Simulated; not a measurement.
Calculated with an electronic-structure code (gas phase, PBE0-D4/def2-TZVP geometries, no zero-point term in ΔE). CBS: MP2 limit from def2 TZ/QZ plus the TZ coupled-cluster correction, frozen cores. Functionals use def2-TZVPP. B3LYP here is the variant with VWN-RPA as its local correlation; programs differ in this. def2 core potentials past Kr. For Sn outer-core shells are correlated without core-valence functions, which leaves a few kJ/mol of doubt a bond. One conformer a species, not always the lowest.

Reaction (redistribution): `[OH][Sn][O][SiH3]` + `CC(=O)O[SiH3]` → `O=C([SiH3])O[SiH3]` + `C[O][Sn][OH]`

| level | ΔE (kJ/mol) | difference from CCSD(T)/CBS |
| --- | --- | --- |
| PBE-D4 | 189.2 | -24.0 |
| r2SCAN-D4 | 208.2 | -5.0 |
| PBE0-D4 | 204.5 | -8.7 |
| B3LYP-D4 | 203.8 | -9.4 |
| ωB97X-V | 208.3 | -4.9 |
| ωB97M-V | 210.8 | -2.4 |
| B2PLYP | 209.8 | -3.4 |
| PBE | 189.0 | -24.2 |
| r2SCAN | 208.2 | -5.0 |
| PBE0 | 204.4 | -8.8 |
| B3LYP | 203.6 | -9.6 |
| HF/def2-TZVPP | 232.3 | 19.1 |
| MP2/def2-TZVPP | 219.5 | 6.3 |
| SCS-MP2/def2-TZVPP | 217.1 | 3.9 |
| CCSD/def2-TZVPP | 215.9 | 2.7 |
| CCSD(T)/def2-TZVPP | 211.4 | -1.8 |
| HF/def2-QZVPP | 233.8 | 20.6 |
| MP2/def2-QZVPP | 221.0 | 7.8 |
| SCS-MP2/def2-QZVPP | 218.7 | 5.5 |
| HF/CBS(def2) | 234.0 | 20.8 |
| MP2/CBS(def2) | 221.3 | 8.1 |
| CCSD/CBS(def2) | 217.7 | 4.5 |
| CCSD(T)/CBS | 213.2 | 0 |

Largest T1 diagnostic among the species: 0.017.

In def2-TZVPP, CCSD(T) changes the Hartree–Fock value by −20.9 kJ/mol (the triples alone add −4.5 kJ/mol) and MP2 changes it by −12.8 kJ/mol. From PBE to PBE0 (25 % exact exchange), in def2-TZVPP and without D4, ΔE moves by +15.4 kJ/mol.

CCSD(T)/CBS has its own doubt, a few kJ/mol and more with outer-core shells, so smaller differences from it don't rank the levels.

Wall-clock times of runs on species here (8 to 11 atoms): PBE-D4/def2-TZVPP single point (4 runs), 1.6 to 2.5 s each on 2 to 4 threads; wB97X-V/def2-TZVPP single point (4 runs), 4.7 to 8.5 s each on 2 to 4 threads; MP2/def2-QZVPP single point (3 runs), 9.5 to 26 s each on 4 threads; PBE0-D4/def2-TZVP vibrational analysis (3 runs), 72 s to 2.3 min each on 2 to 4 threads. They ran on various AMD EPYC and Arm Neoverse processors (where recorded). Some hosts were shared with other jobs. The program was a development build.
